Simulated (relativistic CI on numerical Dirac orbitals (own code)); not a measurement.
**Sensitivity of the levels of Ts63+ to α and to the nuclear radius**

These numbers are calculated, not measured: Dirac-Coulomb-Breit CI, orbitals from a KLI potential per configuration, derivatives by finite differences, unscaled Slater integrals, QED left out (own radial code, finite nucleus).

CI space (outside the closed core [Ar] 3d10 4p6 4d10): 4s2.4f8, 4s.4f9, 4f10. Levels of other configurations are missing.

With x = (α/α₀)² − 1 an excitation energy changes as ω = ω₀ + qx; K = 2q/ω₀ is the relative enhancement. Terms are leading LS components, so labels can repeat. The field-shift factor is F = δν/δ⟨r²⟩ for the transition from the lowest level.

Lowest level 4s2.4f8 3H_6.

```csv
Level,ω₀ (cm⁻¹),q (cm⁻¹),K,F (GHz/fm²)
4s2.4f8 3F_4,17972,1262,0.14,1.66
4s2.4f8 3P_2,86681,13440,0.31,13.9
4s2.4f8 3P_0,193056,48120,0.498,39.7
4s2.4f8 5G_5,365755,391700,2.14,219
4s2.4f8 7F_6,366061,380700,2.08,214
4s2.4f8 5F_3,386425,393800,2.04,221
4s2.4f8 3M_10,406441,358900,1.77,213
4s2.4f8 5D_4,407964,380900,1.87,218
4s2.4f8 3I_7,419329,371400,1.77,217
4s2.4f8 5D_1,429564,404300,1.88,230
4s2.4f8 3K_8,441225,369500,1.67,219
4s2.4f8 3G_5,450257,378000,1.68,222
4s2.4f8 3L_9,450512,364400,1.62,219
```

At this charge energies of transitions that change n are usually good to better than 1 %, and those within a shell (Δn = 0) to a few per cent.
